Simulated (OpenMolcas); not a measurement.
**What doublet C2H8BN+ costs in OpenMolcas**

The species is C2H8BN+ (12 atoms), meant as a doublet with charge +1. As SMILES of the parent species, `BN(C)C`. The coordinates come from a PBE0-D4/def2-TZVP relaxation. That shape belongs to the parent species and isn't relaxed for this state.

| atom | x (Å) | y (Å) | z (Å) |
| --- | --- | --- | --- |
| B | -0.1144 | 1.5706 | 0.0197 |
| N | -0.0085 | 0.1900 | 0.0049 |
| C | -0.5780 | -0.6633 | 1.0229 |
| C | 0.6827 | -0.5446 | -1.0301 |
| H | 0.3890 | 2.2001 | -0.8661 |
| H | -0.7064 | 2.0970 | 0.9180 |
| H | -1.3010 | -1.3624 | 0.5868 |
| H | -1.0835 | -0.0576 | 1.7728 |
| H | 0.2010 | -1.2575 | 1.5148 |
| H | 0.0024 | -1.2393 | -1.5365 |
| H | 1.0896 | 0.1470 | -1.7655 |
| H | 1.5040 | -1.1352 | -0.6077 |

Program: OpenMolcas 26.06. Hardware: 1 thread of Intel Xeon Platinum 8259CL at 2.50GHz (Skylake/Cascade Lake), shared host, so times are rough. Two-electron integrals are exact unless an approximation is named.

Problem. Estimate their order by wall time, quickest first.
A. energy at UHF/STO-3G
B. energy at UHF/cc-pVDZ
C. energy at UB3LYP/6-31G* (spherical functions), grid UltraFine
D. energy at UTPSS/cc-pVDZ, grid UltraFine

Solution. A (2.7 s), B (16 s), C (76 s), D (3.5 min).
